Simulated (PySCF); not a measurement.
Compound: (MeBe-mu-H)2, C2H8Be2.
Z-matrix (Å and degrees, PBE0-D3(BJ)/def2-SVP geometry), rows numbered from 1:
```
Be
C   1  1.6850
H   1  1.4809  2  132.27
Be  3  1.4799  1   85.65  2   178.76
C   4  1.6849  3  132.88  1   178.08
H   1  1.4796  2  133.39  3   178.21
H   2  1.1029  1  113.60  3   162.39
H   2  1.1042  1  112.52  3    39.86
H   2  1.1067  1  110.42  3   -78.07
H   5  1.1069  4  110.19  3   -89.15
H   5  1.1034  4  113.16  3   152.30
H   5  1.1034  4  113.19  3    29.47
```

The closed-shell ground state was solved at several levels (PySCF, density fitting, gas phase, non-relativistic). The dipole stays under 0.02 D at every level.

| level | basis functions | HOMO (eV) | LUMO (eV) | gap (eV) |
| --- | --- | --- | --- | --- |
| KT2/pcSseg-1 | 98 | -6.92 | -2.64 | 4.28 |
| B3LYP/def2-SVPD | 128 | -7.96 | -2.07 | 5.89 |
| B3LYP/pcJ-1 | 156 | -7.95 | -0.99 | 6.96 |

Problem. What might PBE0/pcSseg-1 (98 basis functions) give for the same quantities?

Solution. HOMO -8.19 eV, LUMO -1.80 eV, gap 6.39 eV.

Problem. Over all these levels, which gives the widest orbital gap and which the narrowest?

Solution. B3LYP/pcJ-1 (global hybrid, 20 % exact exchange) has the widest, 6.96 eV, and KT2/pcSseg-1 (GGA) the narrowest, 4.28 eV. Functional and basis both differ between the two, so the spread mixes both effects.

Wall times with 12 atoms in the input: PBE0/pcSseg-1 NMR shielding, 5.4 s; KT2/pcSseg-1 NMR shielding, 6.9 s; B3LYP/pcJ-1 indirect spin-spin coupling, 9.1 s; TDDFT B3LYP/def2-SVPD, 10 s. They ran on one thread (processor not recorded). The times give a sense of scale, and aren't a controlled comparison.
